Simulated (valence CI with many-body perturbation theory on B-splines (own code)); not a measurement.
Results of a calculation; reference values are marked as such.
# Ladder of approximations for Hs⁴²⁺

Level of theory: valence CI with perturbative core correlation (CI+MBPT): six valence electrons over a frozen Dirac-Fock core [Kr] 4d10 4f14, a basis of 9 s, 9 p, 8 d, 6 f, 3 g, 1 h functions for each j, with the one-electron correlation potential Σ1, the two-electron term Σ2, the three-electron term Σ3, Breit, model QED; selected CI, second order for the rest, scaled by the run's own slope (own B-spline code, finite nucleus).

The last digits are not significant, and no measured levels were compared; by estimate large intervals hold to a few tenths of a per cent, small ones and those within an open d or f shell to about a per cent. The list stops below the first excitations out of the core. The start configuration was taken from a lighter ion of the sequence.

Each rung adds one term. CI alone is the Dirac-Coulomb CI over the frozen core; QED comes last and gives the full result, which names the levels. Energies are above (5s^2 5p1/2^2 5p3/2^2) J=2 on the same rung, in eV.

Levels are named by their leading jj configuration (3d3/2^4 stands for four electrons in 3d with j = 3/2), which in mixed levels can hold well under half, so a name can repeat and another be missing.

```
                         Level  CI alone
    (5s^2 5p1/2^2 5p3/2^2) J=0      7.56
(5s^2 5p1/2^2 5p3/2 5d3/2) J=2    155.00
(5s^2 5p1/2^2 5p3/2 5d3/2) J=0    157.22
(5s^2 5p1/2^2 5p3/2 5d3/2) J=1    158.25
(5s^2 5p1/2^2 5p3/2 5d3/2) J=3    158.41
(5s^2 5p1/2^2 5p3/2 5d5/2) J=4    191.33
(5s^2 5p1/2^2 5p3/2 5d5/2) J=2    195.40
(5s^2 5p1/2^2 5p3/2 5d5/2) J=3    204.45
      (5s^2 5p1/2 5p3/2^3) J=1    204.45
(5s^2 5p1/2^2 5p3/2 5d5/2) J=1    207.22
      (5s^2 5p1/2 5p3/2^3) J=2    207.96
      (5s 5p1/2^2 5p3/2^3) J=2    310.94
    (5s^2 5p1/2^2 5d3/2^2) J=2    312.67
    (5s^2 5p1/2^2 5d3/2^2) J=0    320.11
      (5s 5p1/2^2 5p3/2^3) J=1    321.83
```

Problem. What do these energies become with core correlation, Breit and QED?

Solution. (5s^2 5p1/2^2 5p3/2^2) J=0 7.34 (-0.222); (5s^2 5p1/2^2 5p3/2 5d3/2) J=2 154.65 (-0.341); (5s^2 5p1/2^2 5p3/2 5d3/2) J=0 156.83 (-0.386); (5s^2 5p1/2^2 5p3/2 5d3/2) J=1 157.72 (-0.529); (5s^2 5p1/2^2 5p3/2 5d3/2) J=3 157.99 (-0.423); (5s^2 5p1/2^2 5p3/2 5d5/2) J=4 190.83 (-0.493); (5s^2 5p1/2^2 5p3/2 5d5/2) J=2 194.50 (-0.894); (5s^2 5p1/2^2 5p3/2 5d5/2) J=3 202.73 (-1.719); (5s^2 5p1/2 5p3/2^3) J=1 204.34 (-0.116); (5s^2 5p1/2^2 5p3/2 5d5/2) J=1 205.76 (-1.459); (5s^2 5p1/2 5p3/2^3) J=2 207.70 (-0.253); (5s 5p1/2^2 5p3/2^3) J=2 310.24 (-0.703); (5s^2 5p1/2^2 5d3/2^2) J=2 311.87 (-0.794); (5s^2 5p1/2^2 5d3/2^2) J=0 319.07 (-1.034); (5s 5p1/2^2 5p3/2^3) J=1 320.35 (-1.484).

Problem. How does the ionisation energy move along the ladder, and which term matters most?

Solution. CI alone 1665.6, + Σ1 1668.0, + Σ2 1669.3, + Σ3 1668.9, + Breit 1667.5, + QED 1667.2 eV. The largest step is Σ1, 2.3 eV.

Time and hardware: the run behind this needed 7.2 min of wall time on one thread of Intel Xeon at 2.3 GHz. The host was shared with other jobs.
